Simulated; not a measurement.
`NBBr`. Total charge 0; spin multiplicity 1.

```xyz
6

N     0.263   -0.668    0.306
B    -0.338    0.508   -0.096
Br    0.371    1.471   -1.612
H    -0.075   -1.199    1.090
H     1.066   -1.064   -0.153
H    -1.287    0.954    0.465
```

(1) What are the harmonic wavenumbers in cm⁻¹ at PBE0-D4/def2-TZVP (finite differences of forces, unscaled)? (An estimate is asked.)

(2) Is this a minimum?

(3) Give the ideal-gas thermochemistry at 298.15 K and 1 bar (rigid rotor, harmonic oscillator; point group Cs, symmetry number 1).

(4) Rotational constants (cm⁻¹)?

## Answers

(1) The program gave: 305, 551, 601, 605, 880, 908, 1128, 1355, 1628, 2676, 3613, 3715.

(2) Yes, all 12 modes are real.

(3) Zero-point energy 107.5 kJ/mol; H(298) − E = 120.2 kJ/mol; entropy 279.8 J/(mol·K), of which translation 167.2, rotation 99.2, vibration 13.4; G(298) − E = 36.8 kJ/mol.

(4) 1.65, 0.1263, 0.1173.

Wall-clock times of runs on this molecule (6 atoms): PBE0-D4/def2-TZVP relaxation, 11 s; PBE0-D4/def2-TZVP vibrational analysis, 47 s. They ran on 2 threads (processor not recorded). The program was a development build.
